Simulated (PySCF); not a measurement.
Field gradients from PBE0/pcSseg-1 densities (PySCF, non-relativistic) at GFN2-xTB geometries, isolated species, one conformer each; χzz is the principal value of largest magnitude, with Q(14N) = 0.02044 b, Q(33S) = −0.0678 b, Q(17O) = −0.0256 b. Where η is near 1, a small change in the tensor can flip the sign of χzz. GFN2-xTB bond lengths can be off by several hundredths of an ångström, more for odd bonds, and the gradients follow them. The basis is small and wasn't made for field gradients, so the couplings can be 20 % off.

(1) These 14N couplings (χzz in MHz, η) are listed in rising order: (-7.304, 0.31); (-5.898, 0.03); (-5.407, 0.47); (-4.967, 0.41); (-4.571, 0.04); (-3.566, 0.33). Assign them to: N3 (pyridine-type nitrogen) in `[CH3:1][c:2]1[n:3][cH:4][n:5][n:6][c:7]1[S:8][SiH3:9]`; the hydrazine nitrogen of `CN(C)N(C)C`; N4 (pyridine-type nitrogen) in `[CH2:1]=[CH:2][c:3]1[n:4][c:5]([S:6][SiH3:7])[n:8][nH:9]1`; N10 (silicon-bound nitrogen) in `[CH2:1]=[CH:2][CH2:3][Si@@H:4]1[NH:5][CH2:6][C@H:7]([CH2:8][F:9])[NH:10]1`; the nitrile nitrogen of `CC(C)c1pcpc(C#N)p1`; N8 (tertiary amine nitrogen) in `[CH2:1]=[C:2]([F:3])[Si@@H:4]1[NH:5][CH2:6][C@@H:7]1[N:8]([CH3:9])[CH3:10]`.

(2) These 33S couplings (χzz in MHz, η) are listed in rising order: (-33.69, 0.90); (-31.23, 0.70); (-15.45, 0.12); (25.96, 0.58); (36.36, 0.86). Assign them to: the sulfur bonded to C and Si of `Cc1ncnnc1S[SiH3]`; the sulfonyl sulfur of `C[C@H]([SiH3])CS(=O)(=O)Cl`; the sulfur bonded to C and Si of `CN[SiH2]S[C@H](C)[SiH3]`; the sulfur bonded to 2 Si of `CC[Si@H](C)S[SiH2]N`; the sulfur bonded to C and Si of `C=Cc1nc(S[SiH3])n[nH]1`.

(3) These 17O couplings (χzz in MHz, η) are listed in rising order: (-8.796, 0.09); (-7.674, 0.30); (10.80, 0.47). Assign them to: O7 (sulfonyl oxygen) in `[CH3:1][C@H:2]([SiH3:3])[CH2:4][S:5](=[O:6])(=[O:7])[Cl:8]`; the furan-type oxygen of `FC(F)(F)c1ocpc1Cl`; the aldehyde oxygen of `O=Cc1pcncc1[SiH3]`.

Results:

(1) -7.304 MHz, η 0.31: the hydrazine nitrogen of `CN(C)N(C)C`; -5.898 MHz, η 0.03: N8 (tertiary amine nitrogen) in `[CH2:1]=[C:2]([F:3])[Si@@H:4]1[NH:5][CH2:6][C@@H:7]1[N:8]([CH3:9])[CH3:10]`; -5.407 MHz, η 0.47: N3 (pyridine-type nitrogen) in `[CH3:1][c:2]1[n:3][cH:4][n:5][n:6][c:7]1[S:8][SiH3:9]`; -4.967 MHz, η 0.41: N10 (silicon-bound nitrogen) in `[CH2:1]=[CH:2][CH2:3][Si@@H:4]1[NH:5][CH2:6][C@H:7]([CH2:8][F:9])[NH:10]1`; -4.571 MHz, η 0.04: the nitrile nitrogen of `CC(C)c1pcpc(C#N)p1`; -3.566 MHz, η 0.33: N4 (pyridine-type nitrogen) in `[CH2:1]=[CH:2][c:3]1[n:4][c:5]([S:6][SiH3:7])[n:8][nH:9]1`.

(2) -33.69 MHz, η 0.90: the sulfur bonded to C and Si of `C=Cc1nc(S[SiH3])n[nH]1`; -31.23 MHz, η 0.70: the sulfur bonded to C and Si of `Cc1ncnnc1S[SiH3]`; -15.45 MHz, η 0.12: the sulfonyl sulfur of `C[C@H]([SiH3])CS(=O)(=O)Cl`; 25.96 MHz, η 0.58: the sulfur bonded to 2 Si of `CC[Si@H](C)S[SiH2]N`; 36.36 MHz, η 0.86: the sulfur bonded to C and Si of `CN[SiH2]S[C@H](C)[SiH3]`.

(3) -8.796 MHz, η 0.09: the furan-type oxygen of `FC(F)(F)c1ocpc1Cl`; -7.674 MHz, η 0.30: O7 (sulfonyl oxygen) in `[CH3:1][C@H:2]([SiH3:3])[CH2:4][S:5](=[O:6])(=[O:7])[Cl:8]`; 10.80 MHz, η 0.47: the aldehyde oxygen of `O=Cc1pcncc1[SiH3]`.

All sites together:

```
nucleus                                                                                                        site  Vzz (au)     η  χzz (MHz)
    14N                        N3 (pyridine-type nitrogen) in [CH3:1][c:2]1[n:3][cH:4][n:5][n:6][c:7]1[S:8][SiH3:9]    -1.126  0.47     -5.407
    14N                                                                        the hydrazine nitrogen of CN(C)N(C)C    -1.521  0.31     -7.304
    14N                    N4 (pyridine-type nitrogen) in [CH2:1]=[CH:2][c:3]1[n:4][c:5]([S:6][SiH3:7])[n:8][nH:9]1    -0.743  0.33     -3.566
    14N   N10 (silicon-bound nitrogen) in [CH2:1]=[CH:2][CH2:3][Si@@H:4]1[NH:5][CH2:6][C@H:7]([CH2:8][F:9])[NH:10]1    -1.034  0.41     -4.967
    14N                                                                  the nitrile nitrogen of CC(C)c1pcpc(C#N)p1    -0.952  0.04     -4.571
    14N  N8 (tertiary amine nitrogen) in [CH2:1]=[C:2]([F:3])[Si@@H:4]1[NH:5][CH2:6][C@@H:7]1[N:8]([CH3:9])[CH3:10]    -1.228  0.03     -5.898
    33S                                                           the sulfur bonded to C and Si of Cc1ncnnc1S[SiH3]     1.960  0.70     -31.23
    33S                                                           the sulfonyl sulfur of C[C@H]([SiH3])CS(=O)(=O)Cl     0.970  0.12     -15.45
    33S                                                    the sulfur bonded to C and Si of CN[SiH2]S[C@H](C)[SiH3]    -2.282  0.86      36.36
    33S                                                            the sulfur bonded to 2 Si of CC[Si@H](C)S[SiH2]N    -1.629  0.58      25.96
    33S                                                     the sulfur bonded to C and Si of C=Cc1nc(S[SiH3])n[nH]1     2.115  0.90     -33.69
    17O                          O7 (sulfonyl oxygen) in [CH3:1][C@H:2]([SiH3:3])[CH2:4][S:5](=[O:6])(=[O:7])[Cl:8]     1.276  0.30     -7.674
    17O                                                                  the furan-type oxygen of FC(F)(F)c1ocpc1Cl     1.462  0.09     -8.796
    17O                                                                    the aldehyde oxygen of O=Cc1pcncc1[SiH3]    -1.796  0.47      10.80
```

Cost: 11 timed runs behind this (PBE0/pcSseg-1 NMR shielding; inputs of 11 to 23 atoms) needed 35 s to 1.8 min of wall time each (median 68 s), on one thread of various AMD EPYC, Arm Neoverse and Intel Xeon processors (where recorded). Some hosts were shared, so the times are rough.
